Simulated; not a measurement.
Results at the PBE0-D4/def2-TZVP geometry: LUMO energy (B3LYP/def2-TZVPP) -1.63 eV; size of the dipole moment (B3LYP/def2-TZVPP) 0.00 D; HOMO energy (PBE/def2-TZVPP) -6.15 eV.

Q: Which molecule gave them?
A. `C[S][Ti]([S]C)([S]C)[S]C`
B. `[CH3][Ti]([Cl])([Cl])[Cl]`
C. `[CH3][Ti]([CH3])([CH3])[CH3]`
D. `C[O][Ti]([O]C)([O]C)[O][Si](O)(O)O`

A: C. The others give `[CH3][Ti]([Cl])([Cl])[Cl]`: -3.34, 1.53, -7.40; `C[S][Ti]([S]C)([S]C)[S]C`: -2.77, 0.02, -5.86; `C[O][Ti]([O]C)([O]C)[O][Si](O)(O)O`: -1.17, 0.72, -6.19.

B3LYP here is the variant with VWN-RPA as its local correlation; programs differ in this.

Wall-clock time of a run on species here: PBE0-D4/def2-TZVP vibrational analysis, 2.2 min. It ran on 4 threads of AMD EPYC 7R43. Shared host; development build.
